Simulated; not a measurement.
The numbers below are computed, except where a source is named.
All-electron atom: Es XIII in [Xe] 4f14 5d9 5f5 6s2 6p3 (not the ground configuration).

Code: a radial shooting solver on a logarithmic mesh with Libxc functionals. Model: scalar-relativistic Kohn-Sham, BLYP, spin-polarised, spherical densities, finite nucleus; open shells are filled with parallel spins first (spin-orbit coupling, left out, can overturn this in heavy ions); Fermi nuclear charge, rms radius 5.85 fm (estimated from 0.836 A^(1/3) + 0.57 fm).

Energy parts (hartree):
total: -33751.0829
kinetic: 41026.7056
electron-nucleus: -85950.9010
Hartree: 11705.8500
exchange-correlation: -532.7374

Orbitals (lengths in bohr, moments of r in powers of bohr; r(max) is where P^2 peaks; r(90%) holds 90 % of the orbital's charge):
orbital,occ.,eigenvalue (hartree),r(90%),<r>,r(max),<1/r>
1s up,1,-5116.434,0.0228,0.01220,0.007065,140.8
1s down,1,-5116.425,0.0228,0.01220,0.007065,140.8
2s up,1,-991.4462,0.0802,0.05115,0.04297,33.26
2s down,1,-991.4299,0.0802,0.05115,0.04297,33.26
2p up,3,-802.3769,0.0799,0.04872,0.03756,26.56
2p down,3,-802.3594,0.0799,0.04872,0.03756,26.56
3s up,1,-262.3059,0.194,0.1322,0.1223,12.17
3s down,1,-262.2577,0.194,0.1322,0.1223,12.17
3p up,3,-210.6911,0.207,0.1382,0.1269,10.31
3p down,3,-210.6398,0.207,0.1382,0.1269,10.31
3d up,5,-170.8156,0.195,0.1262,0.1042,9.475
3d down,5,-170.7700,0.195,0.1262,0.1041,9.476
4s up,1,-75.64578,0.406,0.2840,0.2712,5.336
4s down,1,-75.60357,0.406,0.2840,0.2712,5.335
4p up,3,-58.81742,0.446,0.3091,0.2934,4.597
4p down,3,-58.77958,0.445,0.3090,0.2935,4.597
4d up,5,-43.62762,0.471,0.3194,0.2958,4.149
4d down,5,-43.58493,0.471,0.3192,0.2959,4.149
4f up,7,-28.18667,0.475,0.3093,0.2531,3.813
4f down,7,-28.13012,0.474,0.3091,0.2532,3.814
5s up,1,-23.54715,0.807,0.5741,0.5517,2.480
5s down,1,-23.37367,0.805,0.5727,0.5507,2.489
5p up,3,-18.08858,0.913,0.6458,0.6154,2.127
5p down,3,-17.88409,0.911,0.6440,0.6142,2.135
5d up,5,-12.77897,1.05,0.7312,0.6813,1.821
5d down,4,-12.55241,1.05,0.7289,0.6795,1.828
6s up,1,-9.17979,1.57,1.127,1.090,1.200
6s down,1,-8.93813,1.58,1.132,1.089,1.194
5f up,5,-7.68531,1.32,0.8879,0.7851,1.446
6p up,3,-7.44664,1.79,1.288,1.246,1.030
5f down,0,-7.44246,1.32,0.8874,0.7817,1.450
6p down,0,-7.22995,1.82,1.303,1.251,1.016

The highest occupied level is 6p up at -202.63 eV. The spin density at the nucleus is -102.2 e/bohr^3 (1s -14.8, 2s -9.5, 3s -27.8, 4s 42.7, 5s -129.8, 6s 37.0). The electron density at the nucleus is 1.257e+07 e/bohr^3 (large components only). The density falls to 0.001 e/bohr^3 at r = 2.49 bohr.

Timing: the run behind this took 0.24 s of wall time on one thread (processor not recorded).
